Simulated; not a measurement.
A geometry optimisation was started from the structure below. C2H9NSi (intended: SMILES C[SiH2]CN), positions of C3 and N4 exchanged.

```xyz
13

C      1.2557     0.9711    -0.8638
Si     0.4254    -0.6933    -0.6986
C     -1.7035     0.2324     0.7559
N     -0.6202    -0.7381     0.8534
H      1.8709     1.1681     0.0381
H      1.9060     0.9707    -1.7624
H      0.4853     1.7624    -0.9670
H      1.4553    -1.7392    -0.6162
H     -0.4253    -0.9375    -1.8727
H      0.0181    -0.5185     1.7368
H     -1.0435    -1.7597     0.9582
H     -1.2945     1.1898     0.8568
H     -2.3296     0.0918     1.5815
```
Charge 0, spin multiplicity 1.

The numbers are results of PBE/def2-TZVP, restricted as run, not measurements.

After 24 energy evaluations the energy has fallen by 262.8 kJ/mol and it is the intended molecule with like atoms exchanged. Against the start: No longer counted as bonds: Si2–N4 (1.87 → 2.78 Å). Newly counted as bonds: Si2–C3 (2.74 → 1.90 Å). The end point (C1): minimum.

Final geometry:
```xyz
13

C      0.9755     1.3298    -1.3098
Si     0.5035    -0.3362    -0.5654
C     -0.5611    -0.1205     0.9915
N     -1.0512    -1.4246     1.4643
H      1.5594     1.9299    -0.5964
H      1.5875     1.1935    -2.2129
H      0.0830     1.9074    -1.5906
H      1.7334    -1.1240    -0.2357
H     -0.2919    -1.1297    -1.5636
H     -1.6279    -1.3165     2.3012
H     -1.6445    -1.8588     0.7549
H      0.0855     0.3149     1.7724
H     -1.3511     0.6347     0.7901
```

Bonds are judged by distance (1.2 times the sum of covalent radii, 1.32 for bridging hydrogen, 1.5 where pieces are held stiffly; atoms across a flat four-ring of two O, N, S or halogen bridges, and doubly bridged s-block atoms, are not joined).
